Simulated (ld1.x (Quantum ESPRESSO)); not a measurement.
Pseudopotential generation for Bk (Z = 97): PAW, LDA (PZ), scalar-relativistic.

berkelium (Bk), PAW, made with ld1.x (Quantum ESPRESSO) 7.5 (LDA (PZ), scalar-relativistic). Core [Xe] 4f14 5d10, reference 5f9 6s2 6p6 6d0 7s2 7p0. Waves: 6s (bound): rcut 1.46, rcutus 1.60 bohr; 7s (bound): rcut 1.46, rcutus 1.60 bohr; 6p (bound): rcut 1.80, rcutus 2.26 bohr; 7p (bound, empty): rcut 1.80, rcutus 2.26 bohr; 6d (bound, empty): rcut 1.76, rcutus 2.40 bohr; 6d channel at 0.9 Ry: rcut 1.76, rcutus 2.40 bohr; 5f (bound): rcut 1.10, rcutus 1.22 bohr; 5f channel at 0.1 Ry: rcut 1.10, rcutus 1.22 bohr. Local part: all-electron potential smoothed inside 2.26 bohr (lloc = -2). Core correction: Bessel-smoothed model core inside 0.70 bohr. Augmentation charge: PSQ, inside the norm-conserving radii.

Poles of the logarithmic derivatives, all-electron (AE) and pseudo (PS). s: poles at -3.9, 4.1 (AE) and -3.9, 4.2 (PS) Ry. p: poles at -1.3 (AE) and -1.3 (PS) Ry. d: poles at 1.7 (AE) and 1.7 (PS) Ry. f: poles at -0.1 (AE) and -0.1 (PS) Ry. Test radius 2.60 bohr.

- Configuration tests: the test run stopped at the reference configuration (negative rho)
- Lowest eigenvalue of the overlap operator: -0.43 (s channel); it is negative, so in a basis up to 400 Ry S is not positive definite and the file is unfit for use
- Density cutoff estimated by the generator: 469 Ry

The ghost test of this file was not conclusive. Its overlap operator is not positive definite in a basis up to 400 Ry (lowest eigenvalue s -0.43), so the file is unfit for use: the generalised eigenproblem breaks down once the basis is large enough, and its test numbers describe a broken file.

Time and hardware: the calculation behind this needed 3.2 s of wall time on one thread (processor not recorded).
